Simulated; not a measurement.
Input (wB97X-V/def2-TZVP):

Input:
```yaml
crystal:
  periodic: [false, false, false]
  atoms:
    - {symbol: Mg, position_ang: [-0.00000000, -0.00000000, -0.73115577]}
    - {symbol: F, position_ang: [0.00000000, 0.00000000, 0.97487436]}
basis:
  gaussian:
    orbitals: def2-TZVP
hamiltonian:
  xc: {name: wB97X-V}
total_charge: 1
relax: {f_tol: 0.003, max_steps: 100}
```

Output:

```
WARN dft: RAYON_NUM_THREADS=1 ignored (pool sized by the plan → 1); use --threads N
Functional definition: wB97X-V
integrals: 0.02 GiB planned
444 factors; their error is unknown
integrals: 0.05 GiB planned
120 factors; integrals over basis functions are off by at most 1.5e-5 eV
mean field: 0.18 GiB planned
mean field evaluation 1: about -8137.4923 eV, gradient 1.1e2 eV
mean field evaluation 2: about -8011.9912 eV, gradient 2.5e2 eV
mean field evaluation 4: about -8153.5895 eV, gradient 2.5e0 eV
mean field evaluation 8: about -8153.6229 eV, gradient 1.1e-1 eV
mean field evaluation 16: about -8153.6230 eV, gradient 2.0e-5 eV
mean field -8153.62297759 eV, -299.6401177022 hartree, gradient 2.0e-5 eV, S^2 0.000000; 0 other end points of the search recorded, 0 dependent functions left out
the calculation of the forces begins
reference -8153.62297498 eV, -299.6401176062 hartree; 10, 10 occupied and 53, 53 virtual orbitals, 444 factors
relax step   1: F+E_penalty+E_count = -8153.62297759 eV  Δ(F+E_penalty+E_count) = +0.000e0 eV  max|allowed force component| = 4.552e-2 eV/Å  Δτ_max = 0.0000 Å  (28 SCF iters, accepted)
these checks for a lower state are left out or cut short: starts, cluster_reference, orbital_swaps, neighbouring_geometries, increment
integrals: 0.02 GiB planned
444 factors; their error is unknown
integrals: 0.05 GiB planned
120 factors; integrals over basis functions are off by at most 1.5e-5 eV
mean field: 0.18 GiB planned
mean field -8153.62300438 eV, -299.6401186870 hartree, gradient 3.0e-5 eV, S^2 0.000000; 0 other end points of the search recorded, 0 dependent functions left out
the calculation of the forces begins
reference -8153.62300177 eV, -299.6401185909 hartree; 10, 10 occupied and 53, 53 virtual orbitals, 444 factors
relax step   2: F+E_penalty+E_count = -8153.62300438 eV  Δ(F+E_penalty+E_count) = -2.680e-5 eV  max|allowed force component| = 2.589e-2 eV/Å  Δτ_max = 0.0004 Å  (21 SCF iters, accepted)
these checks for a lower state are left out or cut short: starts, cluster_reference, orbital_swaps, neighbouring_geometries, increment
integrals: 0.02 GiB planned
444 factors; their error is unknown
integrals: 0.05 GiB planned
120 factors; integrals over basis functions are off by at most 1.5e-5 eV
mean field: 0.18 GiB planned
mean field -8153.62301716 eV, -299.6401191563 hartree, gradient 3.6e-5 eV, S^2 0.000000; 0 other end points of the search recorded, 0 dependent functions left out
the calculation of the forces begins
reference -8153.62301454 eV, -299.6401190602 hartree; 10, 10 occupied and 53, 53 virtual orbitals, 444 factors
relax step   3: F+E_penalty+E_count = -8153.62301716 eV  Δ(F+E_penalty+E_count) = -1.277e-5 eV  max|allowed force component| = 8.047e-5 eV/Å  Δτ_max = 0.0005 Å  (21 SCF iters, accepted)
integrals: 0.02 GiB planned
444 factors; their error is unknown
integrals: 0.05 GiB planned
120 factors; integrals over basis functions are off by at most 1.5e-5 eV
mean field: 0.18 GiB planned
mean field evaluation 32: about -8153.5896 eV, gradient 2.5e0 eV
mean field -8153.62301716 eV, -299.6401191563 hartree, gradient 3.6e-5 eV, S^2 0.000000; 1 other end points of the search recorded, 0 dependent functions left out
the calculation of the forces begins
reference -8153.62301454 eV, -299.6401190602 hartree; 10, 10 occupied and 53, 53 virtual orbitals, 444 factors
Total energy: -8153.62301454 eV, -299.6401190602 hartree
Atom 0 at     0.000000    -0.000000    -0.730286 Å, force    -0.000000    -0.000000    -0.000080 eV/Å
Atom 1 at    -0.000000     0.000000     0.974005 Å, force    -0.000000     0.000000     0.000080 eV/Å
Dipole moment:    -0.000000     0.000000    -1.929298 e Å
```
